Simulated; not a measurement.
Input:

Input:
```yaml
crystal:
  periodic: [false, false, false]
  atoms:
    - {symbol: C, position_ang: [0.05865618, -0.88037539, 0.07896597]}
    - {symbol: C, position_ang: [-1.20765746, -0.54490941, 0.10147258]}
    - {symbol: F, position_ang: [-1.80648215, 0.60630057, 0.02029001]}
    - {symbol: Cl, position_ang: [1.33991758, 0.29425739, -0.08387619]}
    - {symbol: H, position_ang: [0.37374817, -1.90737191, 0.16065381]}
basis:
  gaussian:
    orbitals: def2-TZVPD
hamiltonian:
  xc: {name: r2SCAN0}
magnetization: {spin_polarized: true, initial_magnetization: 1}
output: {forces: true}
```

Q: What final total energy does it print?

A: -636.68180 Eh (r2SCAN0/def2-TZVPD). The basis has 169 functions.

It need not be the lowest isomer of its formula.
